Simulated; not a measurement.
Excited configurations of Fm I: one electron is placed in a higher orbital outside [Rn] 5f12 7s1. The ground configuration is [Rn] 5f12 7s2. All-electron calculation, scalar-relativistic Kohn-Sham, r2SCAN, spin-polarised, spherical densities, finite nucleus; open shells are filled with parallel spins first (spin-orbit coupling, left out, can overturn this in heavy ions); meta-GGA in the generalised Kohn-Sham scheme; Fermi nuclear charge, rms radius 5.89 fm (estimated from 0.836 A^(1/3) + 0.57 fm). Program: a radial shooting solver on a logarithmic mesh with Libxc functionals. Excitation = E - E(ground); binding = E(ion) - E, where the ion is the core of charge +1; n* = 1/sqrt(2 binding) in atomic units, and the quantum defect is n - n*.

outer orbital  excitation (eV)  binding (eV)     n*  quantum defect  eigenvalue (eV)
6d                       2.858         3.377  2.007           3.993           -0.857
7p                       2.625         3.610  1.941           5.059           -1.962
7d                       4.882         1.354  3.170           3.830           -0.688

The Delta-SCF ionisation energy is 6.236 eV (NIST Atomic Spectra Database: 6.5 eV, semi-empirical). Self-interaction in the functional shifts the binding energies and quantum defects, so they are the method's values and not measured ones. Open shells are spherical and high-spin; term and fine-structure splittings are not resolved. Spin-orbit splitting is averaged out at the scalar-relativistic level.

Cost: 5 timed runs behind this took 0.36 to 0.66 s of wall time each (median 0.39 s), on one thread (processor not recorded).
